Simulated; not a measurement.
```yaml
crystal:
  periodic: [false, false, false]
  atoms:
    - {symbol: Ru, position_ang: [0.087561, 0.000303, 0.086010]}
    - {symbol: Br, position_ang: [0.064678, 0.009014, 2.556306]}
    - {symbol: C, position_ang: [0.191812, -0.006040, -1.738140]}
    - {symbol: O, position_ang: [0.263469, -0.009903, -2.843047]}
    - {symbol: Br, position_ang: [2.557394, 0.001261, 0.031457]}
    - {symbol: C, position_ang: [-1.735077, 0.000038, 0.214315]}
    - {symbol: O, position_ang: [-2.838952, -0.000053, 0.300522]}
    - {symbol: C, position_ang: [0.273255, 1.868284, 0.264291]}
    - {symbol: O, position_ang: [0.429131, 2.947129, 0.414954]}
    - {symbol: C, position_ang: [0.274938, -1.866211, 0.277519]}
    - {symbol: O, position_ang: [0.431790, -2.943821, 0.435814]}
basis:
  gaussian: {orbitals: def2-mTZVPP}
total_charge: 1
magnetization: {spin_polarized: true, initial_magnetization: 1}
hamiltonian: {xc: {name: B97M-V}}
output: {forces: true}
```

```sh
$ dft run in.yaml --threads 2 --pin off --events-out ev --progress --plain --max-ram 22528MiB --backend cuda --devices 0, --max-vram 18GiB
```

It prints (some lines left out):

```
Functional definition: B97M-V
2398 factors; their error is unknown
mean field evaluation 1: about -154966.6036 eV, gradient 6.4e1 eV
mean field evaluation 2: about -154903.4660 eV, gradient 1.3e2 eV
mean field evaluation 4: about -154981.9763 eV, gradient 1.6e1 eV
mean field evaluation 8: about -154982.1383 eV, gradient 9.4e0 eV
mean field evaluation 16: about -154983.0011 eV, gradient 2.1e-1 eV
mean field evaluation 32: about -154982.5536 eV, gradient 5.3e0 eV
mean field evaluation 64: about -154982.9186 eV, gradient 8.5e-1 eV
mean field -154982.95323399 eV, -5695.5184801305 hartree, gradient 4.1e-6 eV, S^2 0.754273; 10 other end points of the search recorded, 0 dependent functions left out
reference -154982.95330539 eV, -5695.5184827541 hartree; 71, 70 occupied and 206, 207 virtual orbitals, 2398 factors
Total energy: -154982.95330539 eV, -5695.5184827541 hartree
Atom 0 at     0.087561     0.000303     0.086010 Å, force     1.195381     0.004924     1.184836 eV/Å
Atom 1 at     0.064678     0.009014     2.556306 Å, force     0.663257     0.006169     1.660665 eV/Å
Atom 2 at     0.191812    -0.006040    -1.738140 Å, force    -0.530231    -0.000055     0.132370 eV/Å
Atom 3 at     0.263469    -0.009903    -2.843047 Å, force     0.295740    -0.010773    -3.126453 eV/Å
Atom 4 at     2.557394     0.001261     0.031457 Å, force     1.666958     0.002962     0.641331 eV/Å
Atom 5 at    -1.735077     0.000038     0.214315 Å, force     0.124665    -0.002151    -0.533530 eV/Å
Atom 6 at    -2.838952    -0.000053     0.300522 Å, force    -3.121261     0.000075     0.337256 eV/Å
Atom 7 at     0.273255     1.868284     0.264291 Å, force    -0.745166    -0.151507    -0.740112 eV/Å
Atom 8 at     0.429131     2.947129     0.414954 Å, force     0.596534     3.337851     0.580685 eV/Å
Atom 9 at     0.274938    -1.866211     0.277519 Å, force    -0.745456     0.145566    -0.741388 eV/Å
Atom 10 at     0.431790    -2.943821     0.435814 Å, force     0.599579    -3.333061     0.604342 eV/Å
Dipole moment:    -0.357949    -0.001413    -0.353787 e Å
```

It took 47 s on 2 threads of AMD EPYC 7R13 on a shared host and a share (18 GiB) of an NVIDIA H100 80GB HBM3, peak host memory 1.4 GiB.

In the def2 sets Ru takes a core potential; there is no spin–orbit coupling.

The dipole of an ion depends on the origin.
